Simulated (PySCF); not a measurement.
# Relaxation of triplet HMdO

Computed with PySCF, UPBE0, basis Md Stuttgart RSC 1997 with ECP60, O def2-TZVP, H def2-TZVP (scalar-relativistic core potentials, no spin–orbit coupling, density fitting). A (50,194) grid was used.

A hand-made linear start, of C∞v symmetry, held to at least that symmetry:

Coordinates in bohr (charge 0 multiplicity 3):
```
Md    0.0000    0.0000    0.2012
O     0.0000    0.0000   -3.5027
H     0.0000    0.0000    4.0751
```

(1) What does it relax to?

(2) How much energy is released, and in how many steps?

Answers

(1) It ends at C∞v with Md–H 2.042 Å, Md–O 1.864 Å; H–Md–O 180.0° (after a last refinement on a finer grid). A frequency run shows 2 imaginary modes, down to 187i cm⁻¹, so it is a higher-order saddle point. Other isomers or separated fragments may lie lower.

(2) 8.1 kJ/mol in 4 steps.

Open d and f shells are described by one determinant, and the ground state may have another occupation or spin. The pruned grid is coarse for the open f shell: energies are uncertain by about 2 kJ/mol and soft modes are noisy. With an element this heavy the missing spin–orbit coupling can shift these numbers.

Of two timed runs behind this (inputs of 3 atoms), the shorter took 28 s of wall time and the longer 98 s, on 8 threads (processor not recorded).
